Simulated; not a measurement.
Isolated molecules relaxed with PBE0-D4/def2-TZVP; ΔE leaves out vibrations. CCSD(T)/CBS adds triple-zeta CCSD(T) − MP2 to the extrapolated MP2 energy (def2 sets, frozen cores). This one scheme is used for every species. DFT in def2-TZVPP. B3LYP here is the variant with VWN-RPA as its local correlation; programs differ in this. def2 core potentials past Kr. For Sn outer-core shells are correlated without core-valence functions, which leaves a few kJ/mol of doubt a bond. Each species was taken in one conformer, which may not be the lowest.

Reaction (formal exchange of groups at the Si–N bond): `N[SiH2][SnH3]` + ethane → `CC[SiH2][SnH3]` + NH₃

(1) Is it downhill or uphill in electronic energy at CCSD(T)/CBS, and by how much? (An estimate is asked.)

(2) What do these levels give: PBE-D4, PBE0-D4, B3LYP-D4, B2PLYP, HF/def2-QZVPP, CCSD/CBS(def2)? (An estimate is asked.)

Largest T1 diagnostic among the species: 0.012.

## Answers

(1) The program gave: Uphill: ΔE = +43.3 kJ/mol.

(2) The calculation gave: PBE-D4 39.4, PBE0-D4 41.9, B3LYP-D4 48.0, B2PLYP 51.9, HF/def2-QZVPP 64.6, CCSD/CBS(def2) 46.3 kJ/mol.

The D4 term adds −7.3 kJ/mol with B3LYP and −4.4 kJ/mol with PBE0; it sums over pairs of atoms, weighted by their polarisabilities, and B3LYP, whose exchange is more repulsive, gets the larger term. In def2-TZVPP, CCSD(T) changes the Hartree–Fock value by −20.4 kJ/mol (the triples alone add −3.0 kJ/mol) and MP2 changes it by −19.9 kJ/mol.

Wall times of runs on species here (4 to 14 atoms): PBE0-D4/def2-TZVPP single point (4 runs), 0.46 to 4.3 s each on 2 threads, plus one NVIDIA H100 GPU for one of the runs; CCSD(T)/def2-QZVPP single point (2 runs), 10 s to 4.8 min each on 2 threads. They ran on AMD EPYC 7R13 or Arm Neoverse V1 (where recorded). Some hosts and some GPUs were shared, so the times are rough. The program was a development build.
